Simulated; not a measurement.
Reactions of CH8AsNSi, SMILES `NC([SiH3])[AsH2]`.

Program: an electronic-structure code. Geometries: PBE0-D4/def2-TZVP. ΔE: electronic, gas phase. CCSD(T)/CBS adds triple-zeta CCSD(T) − MP2 to the extrapolated MP2 energy (def2 sets, frozen cores). This one scheme is used for every species, atoms too. DFT in def2-TZVPP. B3LYP here is the variant with VWN-RPA as its local correlation; programs differ in this. Open shells (•) are unrestricted, without spin–orbit coupling. Spin–orbit coupling would lower the free atoms: a little for C, Si. Bonds to As, Ge, Se are less sure, by a few kJ/mol each and by 10 to 20 or more in all where they break to atoms, as the def2 sets lack core-valence functions. Scalar relativity is left out up to krypton. One conformer a species, not always the lowest.

```
                                                             reaction  CCSD(T)/CBS(def2) (kJ/mol)
                  `NC([SiH3])[AsH2]` + `C=O` → `NC([AsH2])C=O` + SiH₄                         -14
    `NC([SiH3])[AsH2]` + `CN[SiH3]` → `CN([SiH3])[AsH2]` + `NC[SiH3]`                           6
                  `NC([SiH3])[AsH2]` + H₂O → `OC([SiH3])[AsH2]` + NH₃                          21
  `NC([SiH3])[AsH2]` + `S[S][GeH3]` → `[GeH3][S]S[AsH2]` + `NC[SiH3]`                         -47
     `NC([SiH3])[AsH2]` + `[AlH3]` → `N[CH]([AlH2])[SiH3]` + `[AsH3]`                         -24
                    `NC([SiH3])[AsH2]` + H₂O → `O[AsH2]` + `NC[SiH3]`                          16
                      `NC([SiH3])[AsH2]` → As• + C• + 8 H• + N• + Si•                        3727
                      `NC([SiH3])[AsH2]` + H₂ → `[SiH3]C[AsH2]` + NH₃                           ?
           `NC([SiH3])[AsH2]` + `C[SeH]` → `C[Se][AsH2]` + `NC[SiH3]`                           ?
`NC([SiH3])[AsH2]` + `CO[SiH2]Cl` → `CO[AsH2]` + `NC([SiH3])[SiH2]Cl`                           ?
```

(1) Fill in the missing values. (Estimate.)

Largest T1 diagnostic: 0.015, for `C=O`.

Answers

(1) The calculation gave: `NC([SiH3])[AsH2]` + H₂ → `[SiH3]C[AsH2]` + NH₃: -114.4 kJ/mol; `NC([SiH3])[AsH2]` + `C[SeH]` → `C[Se][AsH2]` + `NC[SiH3]`: -58.6 kJ/mol; `NC([SiH3])[AsH2]` + `CO[SiH2]Cl` → `CO[AsH2]` + `NC([SiH3])[SiH2]Cl`: +104.5 kJ/mol.

Wall-clock times of runs on species here (2 to 13 atoms): PBE0-D4/def2-TZVPP single point (23 runs), 0.05 to 11 s each; PBE0-D4/def2-TZVP relaxation (23 runs), 0.15 s to 2.2 min each; CCSD(T)/def2-TZVPP single point (23 runs), 0.1 s to 15 min each; PBE0-D4/def2-TZVP vibrational analysis (18 runs), 0.15 s to 3.5 min each. They ran on 2 to 4 threads of various AMD EPYC, Arm Neoverse and Intel Xeon processors (where recorded). Some hosts were shared with other jobs. The program was a development build.
